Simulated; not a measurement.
The same path of C$_{2}$H$_{5}$ClZn (9 atoms, charge 0, multiplicity 1) was run twice with different band settings. Lost on the way: Zn1–C2, C3–H4. Made: Zn1–H4.

Computed with an electronic-structure code, RKS PBE-D4/def2-mTZVP.

Relaxed end points:

```xyz
9
Properties=species:S:1:pos:R:3
Zn 0.144 1.482 1.012
C 0.625 0.061 -0.234
C -0.489 -0.963 -0.483
H -0.799 -1.473 0.440
Cl -0.393 3.027 2.377
H 1.525 -0.432 0.167
H 0.932 0.542 -1.176
H -0.157 -1.744 -1.188
H -1.388 -0.500 -0.915
```

```xyz
9
Properties=species:S:1:pos:R:3
Zn -0.810 0.397 1.511
C 0.892 0.129 -0.737
C -0.107 -0.745 -0.918
H -1.684 -0.854 1.744
Cl 0.119 2.320 1.752
H 1.816 -0.150 -0.225
H 0.838 1.155 -1.101
H -0.045 -1.777 -0.567
H -1.018 -0.475 -1.459
```

Common settings: spring 5.0 eV/Å²; optimiser quadratic models (default); start path through a guess of the saddle point; force threshold 0.05 eV/Å; iteration limit 60; end points relaxed.

| run | movable images | climbing image |
| --- | --- | --- |
| 1 | 7 | yes |
| 2 | 8 | no |

Q: What does each run give, and how far can it be trusted?

A: Run 1: converged after 13 iterations, highest image 2.297 eV above the first end. Neighbouring images differ by up to 1.4 eV, so the band resolves the path poorly. A vibrational analysis at the climbing image gives one clearly imaginary mode, 766i cm⁻¹: a first-order saddle point.
Run 2: converged after 17 iterations, highest image 2.206 eV above the first end. No image climbed, so the highest image needn't sit at the top of the path.
The orbitals stay closed-shell, which can raise the energy where a bond breaks towards radicals; this wasn't checked here.

Wall times: PBE-D4/def2-mTZVP relaxation (2 runs, 9 atoms), 8.2 to 16 s each; PBE-D4/def2-mTZVP vibrational analysis, 47 s; PBE-D4/def2-mTZVP path search (2 runs, 9 atoms), 2.1 to 3 min each. They ran on 2 threads of AMD EPYC 9R14 (Zen 4). Launch command: `dft run input.yaml --threads 2 --pin off --max-ram 3072MiB --backend cpu --events-out ev --progress --plain --runs-dir out`. Each time covers all that its run computed. The hosts were shared with other jobs. The program was a development build.
